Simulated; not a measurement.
Program: an electronic-structure code. Geometries: PBE0-D4/def2-TZVP. ΔE: electronic, gas phase. CCSD(T)/CBS adds triple-zeta CCSD(T) − MP2 to the extrapolated MP2 energy (def2 sets, frozen cores). Functionals use def2-TZVPP. def2 core potentials past Kr. For Hf, Sn outer-core shells are correlated without core-valence functions, which leaves a few kJ/mol of doubt a bond. Each species was taken in one conformer, which may not be the lowest.

Consider the substitution at a C–Sn bond: `[CH3][SnH]([SiH3])[Cl]` + `C[N](C)[Hf]([OH])([Cl])[N](C)C` → `C[O][Hf]([Cl])([N](C)C)[N](C)C` + `[SiH3][SnH2][Cl]`.

`[CH3][SnH]([SiH3])[Cl]`:

Cartesian coordinates in Å:
```
C 0.034 -1.318 -1.494
Sn -0.693 -0.376 0.277
Si 0.528 1.765 0.986
Cl -0.243 -1.915 2.001
H 1.104 -1.497 -1.396
H -0.151 -0.682 -2.360
H -0.481 -2.269 -1.626
H -2.398 -0.241 0.256
H 0.306 2.829 -0.029
H 1.982 1.483 1.086
H 0.011 2.222 2.300
```

`C[N](C)[Hf]([OH])([Cl])[N](C)C`:

```xyz
22

C    -2.500    1.463   -0.303
N    -1.204    0.983    0.119
C    -0.628    1.788    1.164
Hf   -0.531   -0.665   -0.847
O    -0.300   -0.329   -2.735
Cl   -2.094   -2.430   -0.412
N     1.272   -1.085   -0.048
C     2.585   -1.109   -0.639
C     1.266   -1.483    1.342
H    -2.922    0.826   -1.091
H    -2.450    2.486   -0.702
H    -3.225    1.459    0.524
H    -1.266    1.807    2.059
H    -0.489    2.831    0.842
H     0.350    1.398    1.454
H    -0.477    0.192   -3.514
H     3.270   -0.420   -0.125
H     2.538   -0.816   -1.689
H     3.032   -2.112   -0.587
H     1.874   -0.808    1.961
H     1.652   -2.503    1.475
H     0.248   -1.471    1.752
```

`C[O][Hf]([Cl])([N](C)C)[N](C)C`:

Z-matrix (Å, degrees):
```
Hf
C 1 2.939
C 1 3.174 2 76.4
N 1 2.030 2 94.6 3 7.7
C 1 3.165 2 46.3 3 -112.3
O 1 1.917 2 135.0 3 -117.7
Cl 1 2.399 2 93.7 3 115.9
C 1 2.956 2 118.7 3 18.3
N 1 2.019 2 26.5 3 -111.0
H 2 1.100 1 125.8 3 30.9
H 2 1.098 1 72.6 3 -67.9
H 2 1.099 1 124.4 3 -166.7
H 3 1.100 1 122.8 2 -128.7
H 3 1.092 1 82.2 2 -22.7
H 3 1.100 1 123.4 2 83.7
H 5 1.100 1 123.9 2 73.4
H 5 1.099 1 122.1 2 -74.1
H 5 1.092 1 82.1 2 179.7
C 6 1.389 1 164.3 2 145.7
H 8 1.098 1 72.9 2 154.5
H 8 1.099 1 125.3 2 55.9
H 8 1.100 1 125.0 2 -106.2
H 19 1.096 6 111.1 1 -25.8
H 19 1.095 6 110.6 1 94.7
H 19 1.095 6 110.3 1 -145.8
```

`[SiH3][SnH2][Cl]`:

Z-matrix (Å, degrees):
```
Si
Sn 1 2.561
H 1 1.484 2 108.9
H 1 1.487 2 109.6 3 119.9
H 1 1.484 2 108.9 3 -120.1
Cl 2 2.346 1 105.1 3 60.1
H 2 1.706 1 115.2 3 -54.9
H 2 1.706 1 115.2 3 175.1
```

```
                         species  B2PLYP energy (Eh)
        `[CH3][SnH]([SiH3])[Cl]`         -1005.88530
`C[N](C)[Hf]([OH])([Cl])[N](C)C`          -853.04854
`C[O][Hf]([Cl])([N](C)C)[N](C)C`          -892.32136
              `[SiH3][SnH2][Cl]`          -966.58326
```

Q: Work out ΔE.

A: ΔE = (-892.32136) + (-966.58326) − (-1005.88530) − (-853.04854) = 0.02922 Eh = +76.7 kJ/mol. CCSD(T)/CBS gives +87.1 kJ/mol.

Largest T1 diagnostic among the species: 0.014.

Leaving LDA and LC-ωPBE aside and taking each functional with its dispersion term where it has one, the values, not all of them listed here, spread over 11.0 kJ/mol, from B97M-V to PBE-QIDH. LDA lies −3.7 kJ/mol from PBE without D4. At CCSD(T), def2-SVP lies −32.9 kJ/mol from the extrapolated value and def2-TZVPP −8.3 kJ/mol. In def2-TZVPP, CCSD(T) changes the Hartree–Fock value by +15.8 kJ/mol (the triples alone add +1.4 kJ/mol) and MP2 changes it by +25.7 kJ/mol.

Wall-clock times of runs on species here (8 to 25 atoms): PBE0-D4/def2-TZVPP single point (4 runs), 2.7 to 16 s each on 2 to 4 threads, plus one NVIDIA H100 GPU for 2 of the runs; CCSD(T)/def2-SVP single point (4 runs), 3.3 to 12 s each on 2 to 4 threads, plus one NVIDIA H100 GPU for 2 of the runs; LC-wPBE/def2-TZVPP single point (2 runs), 3.1 to 14 s each on one NVIDIA H100 GPU, with 4 threads; PBE0-D4/def2-TZVP relaxation (4 runs), 32 s to 5.1 min each on 2 to 4 threads, plus one NVIDIA H100 GPU for 2 of the runs; CCSD(T)/def2-TZVPP single point (4 runs), 44 s to 4.6 min each on 2 to 4 threads, plus one NVIDIA H100 GPU for 2 of the runs; PBE0-D4/def2-TZVP vibrational analysis (2 runs), 2.5 to 3 min each on 2 to 4 threads. The processor was AMD EPYC 7R13 (where recorded). Some hosts and some GPUs were shared with other jobs. The program was a development build.
